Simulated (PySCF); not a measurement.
PySCF input for 1-fluorobutane (C₄H₉F), SMILES CCCCF, M06-2X/def2-TZVP. The structure is a stationary point at r2SCAN-D4/def2-SVP. The values are those of a single conformer.

```python
import numpy as np
from pyscf import gto, scf, dft, lo
from pyscf.data import radii
from pyscf.prop.polarizability import rks as pol

mol = gto.M(
    atom='''
    C     2.37135942   -0.05349633    0.09989691
    C     0.92447073   -0.48710041   -0.09805032
    C    -0.03273782    0.68765425   -0.28266071
    C    -1.47693286    0.26267925   -0.42345246
    F    -1.88292062   -0.42057656    0.71341720
    H     2.74013286    0.52240095   -0.76542500
    H     2.47606519    0.58794194    0.99058959
    H     3.03906741   -0.91880153    0.23305263
    H     0.58301278   -1.08011055    0.76756549
    H     0.84854793   -1.15681538   -0.97512814
    H     0.05014924    1.37706519    0.57768869
    H     0.24424514    1.27369722   -1.17893604
    H    -2.14250446    1.13439353   -0.55523768
    H    -1.60938750   -0.41300274   -1.28932467
    ''',
    basis='def2-TZVP',
    charge=0,
    spin=0,
    max_memory=1600,
    verbose=4,
)
mf = dft.RKS(mol, xc='m06-2x').density_fit(auxbasis='def2-universal-jkfit')
mf.grids.level = 4
mf.conv_tol = 1e-10
mf.max_cycle = 100
mf.kernel()
mf.analyze()

dm = mf.make_rdm1()
dma, dmb = (dm[0], dm[1]) if dm.ndim == 3 else (dm / 2, dm / 2)
S, Zs, sl = mol.intor('int1e_ovlp'), mol.atom_charges(), mol.aoslice_by_atom()[:, 2:]
def atom_sum(d, blocks=sl):
    return np.array([d[p0:p1].sum() for p0, p1 in blocks])
pop = {'Mulliken': (atom_sum(np.diag(dma @ S)), atom_sum(np.diag(dmb @ S)))}
for name, c in (('lowdin', lo.orth_ao(mol, 'lowdin', pre_orth_ao=None)), ('meta_lowdin', lo.orth_ao(mol, 'meta_lowdin'))):
    c = S @ c
    pop[name] = (atom_sum(np.diag(c.T @ dma @ c)), atom_sum(np.diag(c.T @ dmb @ c)))
orbo = mf.mo_coeff[:, mf.mo_occ > 0]
c = S @ lo.vec_lowdin(lo.iao.iao(mol, orbo), S)
ref = lo.iao.reference_mol(mol).aoslice_by_atom()[:, 2:]
pop['IAO'] = (atom_sum(np.diag(c.T @ dma @ c), ref), atom_sum(np.diag(c.T @ dmb @ c), ref))
for name, (a, b) in pop.items():
    print(name, 'charges', (Zs - a - b).round(4), 'spin', (a - b).round(4))
PS, RS = (dma + dmb) @ S, (dma - dmb) @ S
mayer = np.array([[(PS[a:b, c:d] * PS[c:d, a:b].T + RS[a:b, c:d] * RS[c:d, a:b].T).sum() for c, d in sl] for a, b in sl])
c = S @ lo.orth_ao(mol, 'lowdin', pre_orth_ao=None)
wa, wb = c.T @ dma @ c, c.T @ dmb @ c
wiberg = np.array([[2 * (wa[a:b, e:f]**2 + wb[a:b, e:f]**2).sum() for e, f in sl] for a, b in sl])
for i in range(mol.natm):
    for j in range(i):
        if max(mayer[i, j], wiberg[i, j]) > 0.1:
            print(f'bond order {mol.atom_symbol(j)}{j + 1}-{mol.atom_symbol(i)}{i + 1}: Mayer {mayer[i, j]:.3f}, Wiberg (Lowdin) {wiberg[i, j]:.3f}')
# multipoles about the centre of nuclear charge
Zn = np.array([gto.charge(mol.atom_pure_symbol(i)) for i in range(mol.natm)])
O = Zn @ mol.atom_coords() / Zn.sum()
R = mol.atom_coords() - O
with mol.with_common_orig(O):
    r, rr = mol.intor('int1e_r'), mol.intor('int1e_rr').reshape(3, 3, mol.nao, mol.nao)
dip = (Zs @ R - np.einsum('xij,ij->x', r, dma + dmb)) * 2.541746473
q2 = np.einsum('a,ax,ay->xy', Zs, R, R) - np.einsum('xyij,ij->xy', rr, dma + dmb)
quad = (1.5 * q2 - 0.5 * np.trace(q2) * np.eye(3)) * 1.3450342
print('dipole / D', dip.round(4), 'traceless quadrupole (Buckingham) / D A', quad.round(4))
# charges fitted to the electrostatic potential on shells of 1.4 to 2.0 van der Waals radii
rv = radii.VDW[Zn]
leb = dft.LebedevGrid.MakeAngularGrid(50)[:, :3]
pts = np.vstack([p for s in (1.4, 1.6, 1.8, 2.0) for i in range(mol.natm) for p in [mol.atom_coord(i) + s * rv[i] * leb]
                 for p in [p[(np.linalg.norm(p[:, None] - mol.atom_coords(), axis=2) >= s * rv - 1e-6).all(1)]]])
A = 1 / np.linalg.norm(pts[:, None] - mol.atom_coords(), axis=2)
V = A @ Zs - np.hstack([np.einsum('gij,ij->g', mol.intor('int1e_grids', grids=p), dma + dmb) for p in np.array_split(pts, 40)])
n = mol.natm
esp = np.linalg.solve(np.block([[A.T @ A, np.ones((n, 1))], [np.ones((1, n)), np.zeros((1, 1))]]), np.r_[A.T @ V, mol.charge])[:n]
print('ESP charges', esp.round(4))
p = pol.Polarizability(mf)
p.max_cycle_cphf = 60
try:
    alpha = p.polarizability()
except RuntimeError as err:
    print('polarisability failed:', err)
```

Output:

```
PySCF version 2.14.0

[INPUT] verbose = 4
[INPUT] num. atoms = 14
[INPUT] num. electrons = 42
[INPUT] charge = 0
[INPUT] spin (= nelec alpha-beta = 2S) = 0
[INPUT] symmetry False subgroup None
[INPUT] Mole.unit = angstrom
[INPUT] Symbol           X                Y                Z      unit          X                Y                Z       unit  Magmom
[INPUT]  1 C      2.371359420000  -0.053496330000   0.099896910000 AA    4.481219846707  -0.101093412369   0.188777800590 Bohr   0.0
[INPUT]  2 C      0.924470730000  -0.487100410000  -0.098050320000 AA    1.746996489877  -0.920486370063  -0.185288251226 Bohr   0.0
[INPUT]  3 C     -0.032737820000   0.687654250000  -0.282660710000 AA   -0.061865513715   1.299478200893  -0.534151328075 Bohr   0.0
[INPUT]  4 C     -1.476932860000   0.262679250000  -0.423452460000 AA   -2.790998609771   0.496391841106  -0.800209176173 Bohr   0.0
[INPUT]  5 F     -1.882920620000  -0.420576560000   0.713417200000 AA   -3.558204286096  -0.794774512812   1.348163120554 Bohr   0.0
[INPUT]  6 H      2.740132860000   0.522400950000  -0.765425000000 AA    5.178100650321   0.987194722713  -1.446443618895 Bohr   0.0
[INPUT]  7 H      2.476065190000   0.587941940000   0.990589590000 AA    4.679085075669   1.111049243745   1.871943026945 Bohr   0.0
[INPUT]  8 H      3.039067410000  -0.918801530000   0.233052630000 AA    5.743005078991  -1.736283254531   0.440405643310 Bohr   0.0
[INPUT]  9 H      0.583012780000  -1.080110550000   0.767565490000 AA    1.101734481321  -2.041113123753   1.450488558768 Bohr   0.0
[INPUT] 10 H      0.848547930000  -1.156815380000  -0.975128140000 AA    1.603523191267  -2.186064244885  -1.842725120957 Bohr   0.0
[INPUT] 11 H      0.050149240000   1.377065190000   0.577688690000 AA    0.094768328955   2.602276064772   1.091673409359 Bohr   0.0
[INPUT] 12 H      0.244245140000   1.273697220000  -1.178936040000 AA    0.461556421856   2.406938911420  -2.227866233979 Bohr   0.0
[...]
MO #180 energy= 4.26498335729146   occ= 0
MO #181 energy= 4.27581324862668   occ= 0
MO #182 energy= 4.35458467554022   occ= 0
MO #183 energy= 4.38223130731157   occ= 0
MO #184 energy= 4.46889123541922   occ= 0
MO #185 energy= 4.49656799465572   occ= 0
MO #186 energy= 4.53915546455274   occ= 0
MO #187 energy= 4.56472656281724   occ= 0
MO #188 energy= 4.63695937546606   occ= 0
MO #189 energy= 4.66799584741701   occ= 0
MO #190 energy= 4.79699616270668   occ= 0
MO #191 energy= 4.96356343770792   occ= 0
MO #192 energy= 5.27475133174772   occ= 0
MO #193 energy= 6.94972877095863   occ= 0
MO #194 energy= 6.9546104113338    occ= 0
MO #195 energy= 7.02668490269577   occ= 0
MO #196 energy= 7.03228930421587   occ= 0
MO #197 energy= 7.25514160927788   occ= 0
MO #198 energy= 7.27924157625173   occ= 0
MO #199 energy= 7.29613586955008   occ= 0
MO #200 energy= 8.40433444814997   occ= 0
MO #201 energy= 8.42301148760214   occ= 0
MO #202 energy= 8.7878647135618    occ= 0
MO #203 energy= 8.82949048440343   occ= 0
MO #204 energy= 9.02155025329963   occ= 0
MO #205 energy= 22.3466859110956   occ= 0
MO #206 energy= 22.421696199314    occ= 0
MO #207 energy= 22.4991332135813   occ= 0
MO #208 energy= 22.559555083528    occ= 0
MO #209 energy= 57.3444477213941   occ= 0
 ** Mulliken pop on meta-lowdin orthogonal AOs  **
 ** Mulliken pop  **
pop of  0 C 1s            1.99995
pop of  0 C 2s            1.02626
pop of  0 C 3s            0.00186
pop of  0 C 4s            0.00078
pop of  0 C 5s            0.00001
pop of  0 C 2px           1.04300
pop of  0 C 2py           1.11745
pop of  0 C 2pz           1.12090
pop of  0 C 3px           0.00237
pop of  0 C 3py           0.00167
pop of  0 C 3pz           0.00175
pop of  0 C 4px           0.00033
pop of  0 C 4py           0.00020
pop of  0 C 4pz           0.00019
pop of  0 C 3dxy          0.00085
pop of  0 C 3dyz          0.00127
pop of  0 C 3dz^2         0.00082
pop of  0 C 3dxz          0.00023
pop of  0 C 3dx2-y2       0.00073
pop of  0 C 4dxy          0.00028
pop of  0 C 4dyz          0.00017
pop of  0 C 4dz^2         0.00011
pop of  0 C 4dxz          0.00014
pop of  0 C 4dx2-y2       0.00007
pop of  0 C 4f-3          0.00015
pop of  0 C 4f-2          0.00013
pop of  0 C 4f-1          0.00087
pop of  0 C 4f+0          0.00001
pop of  0 C 4f+1          0.00011
pop of  0 C 4f+2          0.00009
pop of  0 C 4f+3          0.00037
pop of  1 C 1s            1.99995
pop of  1 C 2s            1.00052
pop of  1 C 3s            0.00176
pop of  1 C 4s            0.00049
pop of  1 C 5s            0.00002
pop of  1 C 2px           1.00380
pop of  1 C 2py           1.04778
pop of  1 C 2pz           1.11557
pop of  1 C 3px           0.00242
pop of  1 C 3py           0.00202
pop of  1 C 3pz           0.00171
pop of  1 C 4px           0.00032
pop of  1 C 4py           0.00034
pop of  1 C 4pz           0.00028
pop of  1 C 3dxy          0.00087
pop of  1 C 3dyz          0.00115
pop of  1 C 3dz^2         0.00087
pop of  1 C 3dxz          0.00030
pop of  1 C 3dx2-y2       0.00037
pop of  1 C 4dxy          0.00019
pop of  1 C 4dyz          0.00027
pop of  1 C 4dz^2         0.00010
pop of  1 C 4dxz          0.00018
pop of  1 C 4dx2-y2       0.00035
pop of  1 C 4f-3          0.00017
pop of  1 C 4f-2          0.00012
pop of  1 C 4f-1          0.00077
pop of  1 C 4f+0          0.00003
pop of  1 C 4f+1          0.00012
pop of  1 C 4f+2          0.00011
pop of  1 C 4f+3          0.00025
pop of  2 C 1s            1.99995
pop of  2 C 2s            1.00625
pop of  2 C 3s            0.00193
pop of  2 C 4s            0.00057
pop of  2 C 5s            0.00002
pop of  2 C 2px           1.00285
pop of  2 C 2py           1.05830
pop of  2 C 2pz           1.11266
pop of  2 C 3px           0.00255
pop of  2 C 3py           0.00225
pop of  2 C 3pz           0.00234
pop of  2 C 4px           0.00026
pop of  2 C 4py           0.00037
pop of  2 C 4pz           0.00034
pop of  2 C 3dxy          0.00082
pop of  2 C 3dyz          0.00141
pop of  2 C 3dz^2         0.00113
pop of  2 C 3dxz          0.00024
pop of  2 C 3dx2-y2       0.00061
pop of  2 C 4dxy          0.00023
pop of  2 C 4dyz          0.00027
pop of  2 C 4dz^2         0.00011
pop of  2 C 4dxz          0.00027
pop of  2 C 4dx2-y2       0.00030
pop of  2 C 4f-3          0.00021
pop of  2 C 4f-2          0.00011
pop of  2 C 4f-1          0.00083
pop of  2 C 4f+0          0.00004
pop of  2 C 4f+1          0.00016
pop of  2 C 4f+2          0.00013
pop of  2 C 4f+3          0.00029
pop of  3 C 1s            1.99995
pop of  3 C 2s            0.99728
pop of  3 C 3s            0.00405
pop of  3 C 4s            0.00047
pop of  3 C 5s            0.00005
pop of  3 C 2px           1.02678
pop of  3 C 2py           1.01538
pop of  3 C 2pz           0.81428
pop of  3 C 3px           0.00478
pop of  3 C 3py           0.00495
pop of  3 C 3pz           0.00661
pop of  3 C 4px           0.00027
pop of  3 C 4py           0.00031
pop of  3 C 4pz           0.00031
pop of  3 C 3dxy          0.00177
pop of  3 C 3dyz          0.00312
pop of  3 C 3dz^2         0.00357
pop of  3 C 3dxz          0.00185
pop of  3 C 3dx2-y2       0.00201
pop of  3 C 4dxy          0.00031
pop of  3 C 4dyz          0.00014
pop of  3 C 4dz^2         0.00006
pop of  3 C 4dxz          0.00022
pop of  3 C 4dx2-y2       0.00013
pop of  3 C 4f-3          0.00023
pop of  3 C 4f-2          0.00017
pop of  3 C 4f-1          0.00076
pop of  3 C 4f+0          0.00020
pop of  3 C 4f+1          0.00011
pop of  3 C 4f+2          0.00021
pop of  3 C 4f+3          0.00041
pop of  4 F 1s            1.99999
pop of  4 F 2s            1.84672
pop of  4 F 3s            0.00430
pop of  4 F 4s            0.00048
pop of  4 F 5s            0.00002
pop of  4 F 2px           1.93182
pop of  4 F 2py           1.86483
pop of  4 F 2pz           1.67500
pop of  4 F 3px           0.00338
pop of  4 F 3py           0.00304
pop of  4 F 3pz           0.00190
pop of  4 F 4px           0.00028
pop of  4 F 4py           0.00029
pop of  4 F 4pz           0.00034
pop of  4 F 3dxy          0.00051
pop of  4 F 3dyz          0.00205
pop of  4 F 3dz^2         0.00158
pop of  4 F 3dxz          0.00120
pop of  4 F 3dx2-y2       0.00039
pop of  4 F 4dxy          0.00005
pop of  4 F 4dyz          0.00018
pop of  4 F 4dz^2         0.00013
pop of  4 F 4dxz          0.00010
pop of  4 F 4dx2-y2       0.00003
pop of  4 F 4f-3          0.00001
pop of  4 F 4f-2          0.00006
pop of  4 F 4f-1          0.00010
pop of  4 F 4f+0          0.00005
pop of  4 F 4f+1          0.00005
pop of  4 F 4f+2          0.00004
pop of  4 F 4f+3          0.00001
pop of  5 H 1s            0.89149
pop of  5 H 2s            0.00341
pop of  5 H 3s            0.00220
pop of  5 H 2px           0.00013
pop of  5 H 2py           0.00020
pop of  5 H 2pz           0.00041
pop of  6 H 1s            0.88861
pop of  6 H 2s            0.00345
pop of  6 H 3s            0.00223
pop of  6 H 2px           0.00004
pop of  6 H 2py           0.00024
pop of  6 H 2pz           0.00046
pop of  7 H 1s            0.88272
pop of  7 H 2s            0.00368
pop of  7 H 3s            0.00225
pop of  7 H 2px           0.00029
pop of  7 H 2py           0.00040
pop of  7 H 2pz           0.00003
pop of  8 H 1s            0.88296
pop of  8 H 2s            0.00413
pop of  8 H 3s            0.00242
pop of  8 H 2px           0.00015
pop of  8 H 2py           0.00025
pop of  8 H 2pz           0.00042
pop of  9 H 1s            0.89908
pop of  9 H 2s            0.00349
pop of  9 H 3s            0.00220
pop of  9 H 2px           0.00005
pop of  9 H 2py           0.00033
pop of  9 H 2pz           0.00040
pop of  10 H 1s           0.89001
pop of  10 H 2s           0.00397
pop of  10 H 3s           0.00236
pop of  10 H 2px          0.00004
pop of  10 H 2py          0.00030
pop of  10 H 2pz          0.00044
pop of  11 H 1s           0.89048
pop of  11 H 2s           0.00350
pop of  11 H 3s           0.00222
pop of  11 H 2px          0.00012
pop of  11 H 2py          0.00026
pop of  11 H 2pz          0.00044
pop of  12 H 1s           0.88551
pop of  12 H 2s           0.00494
pop of  12 H 3s           0.00266
pop of  12 H 2px          0.00052
pop of  12 H 2py          0.00059
pop of  12 H 2pz          0.00014
pop of  13 H 1s           0.89108
pop of  13 H 2s           0.00460
pop of  13 H 3s           0.00264
pop of  13 H 2px          0.00012
pop of  13 H 2py          0.00053
pop of  13 H 2pz          0.00062
 [note: PySCF takes these on meta-Lowdin orbitals]
 ** Mulliken atomic charges  **
charge of    0C =     -0.32312
charge of    1C =     -0.18322
charge of    2C =     -0.19780
charge of    3C =      0.10926
charge of    4F =     -0.33889
charge of    5H =      0.10216
charge of    6H =      0.10498
charge of    7H =      0.11062
charge of    8H =      0.10967
charge of    9H =      0.09443
charge of   10H =      0.10289
charge of   11H =      0.10297
charge of   12H =      0.10563
charge of   13H =      0.10040
Dipole moment(X, Y, Z, Debye):  0.78883,  0.84433, -1.36323
Mulliken charges [-4.260e-01 -2.488e-01 -2.792e-01 -2.000e-04 -2.493e-01  1.343e-01
  1.391e-01  1.442e-01  1.522e-01  1.245e-01  1.420e-01  1.313e-01
  1.219e-01  1.142e-01] spin [0. 0. 0. 0. 0. 0. 0. 0. 0. 0. 0. 0. 0. 0.]
lowdin charges [-0.3222 -0.303  -0.2893 -0.3293  0.0674  0.1205  0.1221  0.1222  0.1426
  0.1369  0.1438  0.1454  0.1212  0.1217] spin [0. 0. 0. 0. 0. 0. 0. 0. 0. 0. 0. 0. 0. 0.]
meta_lowdin charges [-0.3231 -0.1832 -0.1978  0.1093 -0.3389  0.1022  0.105   0.1106  0.1097
  0.0944  0.1029  0.103   0.1056  0.1004] spin [0. 0. 0. 0. 0. 0. 0. 0. 0. 0. 0. 0. 0. 0.]
IAO charges [-0.4062 -0.2441 -0.2595  0.0627 -0.3474  0.1305  0.1334  0.1398  0.1393
  0.1234  0.1326  0.1318  0.135   0.1287] spin [0. 0. 0. 0. 0. 0. 0. 0. 0. 0. 0. 0. 0. 0.]
bond order C1-C2: Mayer 0.952, Wiberg (Lowdin) 1.298
bond order C1-C3: Mayer -0.014, Wiberg (Lowdin) 0.151
bond order C2-C3: Mayer 0.939, Wiberg (Lowdin) 1.219
bond order C2-C4: Mayer -0.012, Wiberg (Lowdin) 0.149
bond order C3-C4: Mayer 0.987, Wiberg (Lowdin) 1.274
bond order C3-F5: Mayer -0.003, Wiberg (Lowdin) 0.105
bond order C4-F5: Mayer 0.947, Wiberg (Lowdin) 1.628
bond order C1-H6: Mayer 0.973, Wiberg (Lowdin) 0.906
bond order C1-H7: Mayer 0.974, Wiberg (Lowdin) 0.906
bond order C1-H8: Mayer 0.981, Wiberg (Lowdin) 0.908
bond order C2-H9: Mayer 0.969, Wiberg (Lowdin) 0.842
bond order C2-H10: Mayer 0.966, Wiberg (Lowdin) 0.845
bond order C3-H11: Mayer 0.966, Wiberg (Lowdin) 0.838
bond order C3-H12: Mayer 0.957, Wiberg (Lowdin) 0.835
bond order C4-H13: Mayer 0.983, Wiberg (Lowdin) 0.891
bond order C4-H14: Mayer 0.976, Wiberg (Lowdin) 0.887
dipole / D [ 0.7888  0.8443 -1.3632] traceless quadrupole (Buckingham) / D A [[-2.3587 -2.8542  3.9153]
 [-2.8542  1.3244  0.6124]
 [ 3.9153  0.6124  1.0343]]
ESP charges [-0.5438  0.2942 -0.1182 -0.017  -0.2406  0.1247  0.1249  0.1294 -0.007
 -0.0258  0.0702  0.0378  0.0947  0.0766]
Isotropic polarizability 50.6667826291
Polarizability anisotropy 9.83188976791
```

The run converged. The polarizability values are in bohr³. The anisotropy that PySCF prints uses only the diagonal elements of the tensor; the off-diagonal elements are not zero in this orientation, so the rotation-invariant anisotropy is somewhat larger.

Cost: very roughly 8 core-minutes.
